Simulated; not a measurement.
C$_{9}$H$_{12}$O$_{3}$Se (`CC(C)(C)OC(=O)Oc1ccc[se]1`), 25 atoms. Total charge 0; spin multiplicity 1. Correlated methods include outer-core shells of Se, which these sets cover unevenly. Scalar relativity is left out up to krypton. Hardware: A = 11 threads of an AMD EPYC 7R13 on a shared host and a whole NVIDIA H100 80 GB; B = 11 threads of an AMD EPYC 7R13 on a shared host. Correlated methods freeze the cores.

How many basis functions does each run have, and how long does it take? RHF-CCSD(T)/def2-TZVPP energy [A]; RHF-MP2/def2-QZVPP energy [A]; RKS B3LYP-D4/def2-TZVPP energy and forces [A]; RKS PBE0-D4/def2-QZVPP energy [A]; RKS BHLYP-D4/def2-TZVPP energy [A]; RKS revPBE-D4/def2-TZVPP energy [A]; RKS ωB97M-V/def2-SVP energy [B]; RKS PBE0-D4/def2-SVP energy [B]; RKS PBE-QIDH (frozen core)/def2-TZVPP energy [A]; RKS ωB97M-V/def2-QZVPP energy [A]; RHF-CCSD(T)/def2-SVP energy [A]; direct RPA on PBE orbitals/def2-TZVPP energy [A]. (Estimate.)

Computed: Other jobs shared the machine, so times are rough.

```csv
level,job,functions,wall time,peak host memory (GiB)
RKS revPBE-D4/def2-TZVPP,energy [A],588,2.1 s,1.8
RKS BHLYP-D4/def2-TZVPP,energy [A],588,2.3 s,1.8
RKS B3LYP-D4/def2-TZVPP,energy and forces [A],588,2.8 s,1.8
RKS PBE0-D4/def2-SVP,energy [B],260,3.3 s,1.8
RKS PBE-QIDH (frozen core)/def2-TZVPP,energy [A],588,3.6 s,3.5
direct RPA on PBE orbitals/def2-TZVPP,energy [A],588,4.1 s,3.5
RKS PBE0-D4/def2-QZVPP,energy [A],1133,4.3 s,1.8
RKS ωB97M-V/def2-QZVPP,energy [A],1133,6.5 s,2
RHF-CCSD(T)/def2-SVP,energy [A],260,7 s,1.8
RKS ωB97M-V/def2-SVP,energy [B],260,7.5 s,1.8
RHF-MP2/def2-QZVPP,energy [A],1133,9 s,2
RHF-CCSD(T)/def2-TZVPP,energy [A],588,100 s,3.3
```

B3LYP here is the variant with VWN-RPA as its local correlation; programs differ in this.
